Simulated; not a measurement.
Values are calculated unless marked as measured or tabulated.
All-electron atom: No49+ in [Kr] 4d10 4f7.

Level of theory: Dirac Kohn-Sham, PBE, spin-unpolarised, spherical densities, point nucleus; open shells are shared between the two j in proportion to 2j + 1 (a radial shooting solver on a logarithmic mesh with Libxc functionals).

Energy parts (eV):
| part | energy |
|---|---|
| total | -959503.25 |
| kinetic | 1276706.10 |
| electron-nucleus | -2445712.56 |
| Hartree | 222873.75 |
| exchange-correlation | -13370.55 |

Orbitals (lengths in bohr, moments of r in powers of bohr; <r^-3> diverges for s and p1/2; r(max) is where P^2 peaks):
| orbital | occ. | eigenvalue (eV) | <r^2> | <r^-3> | r(max) | small-component weight |
|---|---|---|---|---|---|---|
| 1s1/2 | 2 | -152229.3 | 0.0001915 | - | 0.006594 | 1.64e-01 |
| 2s1/2 | 2 | -31389.18 | 0.002772 | - | 0.04101 | 3.95e-02 |
| 2p1/2 | 2 | -30416.62 | 0.001863 | - | 0.02828 | 3.96e-02 |
| 2p3/2 | 4 | -23912.11 | 0.003017 | 51800 | 0.03863 | 3.18e-02 |
| 3s1/2 | 2 | -9765.291 | 0.01793 | - | 0.1165 | 1.38e-02 |
| 3p1/2 | 2 | -9331.900 | 0.01593 | - | 0.1071 | 1.38e-02 |
| 3p3/2 | 4 | -7777.080 | 0.02178 | 13640 | 0.1272 | 1.15e-02 |
| 3d3/2 | 4 | -7136.307 | 0.01610 | 2449 | 0.09697 | 1.14e-02 |
| 3d5/2 | 6 | -6842.191 | 0.01761 | 1763 | 0.1021 | 1.09e-02 |
| 4s1/2 | 2 | -4057.110 | 0.07677 | - | 0.2538 | 5.62e-03 |
| 4p1/2 | 2 | -3858.457 | 0.07498 | - | 0.2485 | 5.52e-03 |
| 4p3/2 | 4 | -3389.827 | 0.09567 | 4261 | 0.2833 | 4.72e-03 |
| 4d3/2 | 4 | -3091.614 | 0.08979 | 754.8 | 0.2678 | 4.52e-03 |
| 4d5/2 | 6 | -3005.111 | 0.09544 | 530.7 | 0.2769 | 4.35e-03 |
| 4f5/2 | 3 | -2631.420 | 0.07876 | 145.9 | 0.2246 | 4.02e-03 |
| 4f7/2 | 4 | -2604.988 | 0.08103 | 135.2 | 0.2283 | 3.95e-03 |

The highest occupied level is 4f7/2 at -2605.0 eV. The density falls to 0.001 e/bohr^3 at r = 0.86 bohr.

Time and hardware: the calculation behind this took 0.14 s (wall time) on one thread (processor not recorded).
